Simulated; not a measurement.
A set of 12 reactions (isomerisation), with CCSD(T)/CBS values in kJ/mol:

| reaction | ΔE |
| --- | --- |
| `C=CC=C` → `C1=CCC1` | 47.6 |
| `CC(F)=C=C[SiH3]` → `CC(F)C1=C[SiH2]1` | -2.0 |
| `CBC(C)=O` → `B/C=C/CO` | 78.0 |
| `C=C(Cl)OC` → `ClCC1CO1` | 12.1 |
| `BCC1CO1` → `CC1CB1O` | -209.4 |
| `BN[SiH2]C` → `CNB[SiH3]` | 129.4 |
| `NBCCN` → `CN(C)BN` | -66.5 |
| `[AlH2][CH2][CH2][GeH3]` → `[CH3][AlH][CH2][GeH3]` | -77.6 |
| `CBC(C)=S` → `SC1CBC1` | 62.4 |
| `NBCCN` → `BN(C)CN` | 76.4 |
| `N=[C](N)[GaH2]` → `N=[CH][GaH][NH2]` | -57.1 |
| `N=C=C[SiH3]` → `NC1=C[SiH2]1` | 46.6 |

Computed with an electronic-structure code on PBE0-D4/def2-TZVP structures; ΔE is electronic, products minus reactants. CBS: MP2 limit from def2 TZ/QZ plus the TZ coupled-cluster correction, frozen cores. This one scheme is used for every species. DFT in def2-TZVPP. B3LYP here is the variant with VWN-RPA as its local correlation; programs differ in this. For Ga, Ge outer-core shells are correlated without core-valence functions, which leaves a few kJ/mol of doubt a bond. Scalar relativity is left out up to krypton. One conformer a species, not always the lowest. Close contacts that the SMILES don't draw, and that count in the energies: S···B 2.24 Å in `CBC(C)=S`.

(1) Give the mean, mean absolute and largest difference (level minus CCSD(T)/CBS, kJ/mol) for: PBE-D4, PBE0-D4, B3LYP-D4, ωB97M-V, B2PLYP, r2SCAN, PBE0, MP2/def2-TZVPP, SCS-MP2/def2-TZVPP, CCSD/def2-TZVPP, CCSD(T)/def2-TZVPP, HF/def2-QZVPP, SCS-MP2/def2-QZVPP, CCSD/CBS(def2). (Best estimate.)

The largest T1 diagnostic in the set is 0.018, for `CBC(C)=S` (customary mark 0.02).

CCSD(T)/CBS is a level of theory with its own doubt, and the functionals carry their triple-zeta basis error, so these figures describe this set and don't rank the functionals.

Results:

(1) Computed: 
```json
{"level": "PBE-D4", "mean": "3.0", "mean absolute": "9.2", "largest": "24.9"}
{"level": "PBE0-D4", "mean": "-1.5", "mean absolute": "7.0", "largest": "22.3"}
{"level": "B3LYP-D4", "mean": "7.4", "mean absolute": "10.3", "largest": "20.3"}
{"level": "ωB97M-V", "mean": "0.6", "mean absolute": "3.3", "largest": "13.1"}
{"level": "B2PLYP", "mean": "5.1", "mean absolute": "6.6", "largest": "13.3"}
{"level": "r2SCAN", "mean": "4.4", "mean absolute": "7.3", "largest": "19.4"}
{"level": "PBE0", "mean": "-1.3", "mean absolute": "6.9", "largest": "21.9"}
{"level": "MP2/def2-TZVPP", "mean": "-1.5", "mean absolute": "3.8", "largest": "-8.9"}
{"level": "SCS-MP2/def2-TZVPP", "mean": "0.7", "mean absolute": "3.1", "largest": "8.2"}
{"level": "CCSD/def2-TZVPP", "mean": "0.3", "mean absolute": "2.3", "largest": "6.6"}
{"level": "CCSD(T)/def2-TZVPP", "mean": "1.1", "mean absolute": "2.3", "largest": "7.0"}
{"level": "HF/def2-QZVPP", "mean": "7.0", "mean absolute": "10.5", "largest": "24.2"}
{"level": "SCS-MP2/def2-QZVPP", "mean": "0.0", "mean absolute": "2.9", "largest": "7.3"}
{"level": "CCSD/CBS(def2)", "mean": "-0.8", "mean absolute": "1.9", "largest": "-8.6"}
```

Wall-clock times of runs on species here (9 to 14 atoms): PBE-D4/def2-TZVPP single point (23 runs), 1.2 to 4.6 s each on 2 to 4 threads; B3LYP-D4/def2-TZVPP single point (23 runs), 1.9 to 7.5 s each on 2 to 4 threads; wB97M-V/def2-TZVPP single point (23 runs), 4 to 18 s each on 2 to 4 threads; MP2/def2-QZVPP single point (21 runs), 11 to 46 s each on 2 to 4 threads; PBE0-D4/def2-TZVP relaxation (23 runs), 8 to 77 s each on 2 to 4 threads, plus one NVIDIA H100 GPU for one of the runs; PBE0-D4/def2-TZVP vibrational analysis (12 runs), 64 s to 3.8 min each on 2 to 4 threads, plus one NVIDIA H100 GPU for one of the runs. They ran on various AMD EPYC, Arm Neoverse and Intel Xeon processors (where recorded). Some hosts and some GPUs were shared, so the times are rough. The program was a development build.
